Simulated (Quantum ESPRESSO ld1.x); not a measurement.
Values are calculated unless marked as measured or tabulated.
Q: Species: neutral protactinium. Configuration: [Rn] 5f2 6d0.5 7s2 7d0.5 (fractional occupations, a model configuration). Level of theory: Dirac Kohn-Sham, LDA (Slater exchange, Perdew-Wang correlation), spin-unpolarised, spherical densities, point nucleus; open shells are shared between the two j in proportion to 2j + 1 (ld1.x of Quantum ESPRESSO 7.5). Some entries of the table are withheld. Estimate them.

orbital,occ.,eigenvalue (hartree),r(max) (bohr)
1s1/2,2,-4142.11,0.008278
2s1/2,2,-770.457,0.04936
2p1/2,2,-742.696,0.03532
2p3/2,4,-609.523,0.04414
3s1/2,2,-193.768,0.1393
3p1/2,2,-181.161,0.1290
3p3/2,4,-150.570,0.1466
3d3/2,4,-130.518,0.1127
3d5/2,6,-124.275,0.1174
4s1/2,2,-49.0206,0.3102
4p1/2,2,-43.3685,0.3062
4p3/2,4,-35.4291,0.3406
4d3/2,4,-26.4001,0.3285
4d5/2,6,-24.9361,0.3384
4f5/2,6,-13.0687,0.2884
4f7/2,8,-12.6913,0.2927
5s1/2,2,-10.8688,0.6468
5p1/2,2,(1),0.6665
5p3/2,4,(2),0.7390
5d3/2,4,(3),0.8028
5d5/2,6,(4),0.8270
6s1/2,2,-1.76714,1.383
6p1/2,2,-1.14354,1.513
6p3/2,4,-0.83892,1.709
7s1/2,2,-0.22082,3.440
5f5/2,0.857143,-0.18992,1.105
6d3/2,0.2,-0.17678,2.372
5f7/2,1.14286,-0.16384,1.127
6d5/2,0.3,-0.15737,2.486
7d3/2,0.2,-0.01685,13.61
7d5/2,0.3,-0.01642,13.92

A: 
(1) 5p1/2 eigenvalue (hartree): -8.69309
(2) 5p3/2 eigenvalue (hartree): -6.83336
(3) 5d3/2 eigenvalue (hartree): -3.65737
(4) 5d5/2 eigenvalue (hartree): -3.38375

The calculation behind this took 1.6 s of wall time on one thread (processor not recorded).
